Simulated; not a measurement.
Po62+, configuration [Ar] 3d4.

Method: scalar-relativistic Kohn-Sham, LB94 model potential, spin-polarised, spherical densities, finite nucleus; open shells are filled with parallel spins first (spin-orbit coupling, left out, can overturn this in heavy ions); Fermi nuclear charge, rms radius 5.5628 fm; computed with a radial shooting solver on a logarithmic mesh with Libxc functionals.

Energy parts (hartree):
| part | energy |
|---|---|
| kinetic | 21277.0403 |
| electron-nucleus | -41588.5149 |
| Hartree | 2273.9189 |
(The LB94 potential has no energy functional, so no total or exchange-correlation energy is given.)

Orbitals (lengths in bohr, moments of r in powers of bohr):
| orbital | occ. | eigenvalue (hartree) | <r^2> | <r^4> |
|---|---|---|---|---|
| 1s down | 1 | -3602.718 | 0.0003346 | 3.116e-07 |
| 1s up | 1 | -3602.691 | 0.0003346 | 3.115e-07 |
| 2s up | 1 | -783.8710 | 0.005002 | 0.00004326 |
| 2s down | 1 | -783.8447 | 0.004994 | 0.00004310 |
| 2p down | 3 | -693.5373 | 0.004271 | 0.00003595 |
| 2p up | 3 | -693.5353 | 0.004278 | 0.00003610 |
| 3s up | 1 | -297.4969 | 0.02974 | 0.001306 |
| 3s down | 1 | -296.4353 | 0.02981 | 0.001312 |
| 3p up | 3 | -271.3898 | 0.03019 | 0.001391 |
| 3p down | 3 | -270.3443 | 0.03028 | 0.001400 |
| 3d up | 4 | -248.9412 | 0.02402 | 0.0009646 |
| 3d down | 0 | -247.9225 | 0.02405 | 0.0009687 |
| 4s up | 0 | -154.5450 | 0.1065 | 0.01560 |
| 4s down | 0 | -154.1540 | 0.1068 | 0.01571 |
| 4p up | 0 | -144.2055 | 0.1119 | 0.01745 |
| 4p down | 0 | -143.8328 | 0.1123 | 0.01759 |

The highest occupied level is 3d up at -6774.0 eV. The electron density at the nucleus is 3.474e+06 e/bohr^3 (large components only). The density falls to 0.001 e/bohr^3 at r = 0.53 bohr. Summed over all electrons, <r^2> = 0.3734 bohr^2, which gives a Langevin (diamagnetic) susceptibility term of -0.296 x 10^-6 cm^3/mol. For comparison, the ionisation energy in NIST's Atomic Spectra Database is 6856 eV (theoretical). In exact Kohn-Sham theory the highest level is minus the ionisation energy; the functional's error, spin-orbit coupling or QED terms that a run lacks, the filling of open shells and the uncertainty of a tabulated value can all part the two.

Timing: the run behind this took 0.11 s (wall time) on one thread (processor not recorded).
